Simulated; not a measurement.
Reactions of `CCSS`.

Calculated with an electronic-structure code (gas phase, PBE0-D4/def2-TZVP geometries, no zero-point term in ΔE). CBS: MP2 limit from def2 TZ/QZ plus the TZ coupled-cluster correction, frozen cores. This one scheme is used for every species. def2 core potentials past Kr. For Ga, Sn outer-core shells are correlated without core-valence functions, which leaves a few kJ/mol of doubt a bond. Scalar relativity is left out up to krypton. Each species was taken in one conformer, which may not be the lowest.

(1) Order these by ΔE at CCSD(T)/CBS, lowest first. (Best estimate.)
A. `CCSS` + NH₃ → `NCSS` + CH₄
B. `CCSS` + `C#[C][SnH2][Cl]` → `C#[C][SnH]([CH3])[Cl]` + `CSS`
C. `CCSS` + `[OH][GaH2]` → `CC[O][GaH2]` + `SS`
D. `CCSS` + `C=C` → `C=CCC` + `SS`

Largest T1 diagnostic: 0.015, for `[OH][GaH2]`.

Results:

(1) B (-36.3 kJ/mol), D (0.0 kJ/mol), A (+20.1 kJ/mol), C (+62.3 kJ/mol).

Wall times of runs on species here: PBE0-D4/def2-TZVP vibrational analysis (11 runs), 1.7 s to 3.1 min each. They ran on 2 to 4 threads of various AMD EPYC and Arm Neoverse processors (where recorded). Some shared hosts; development build.
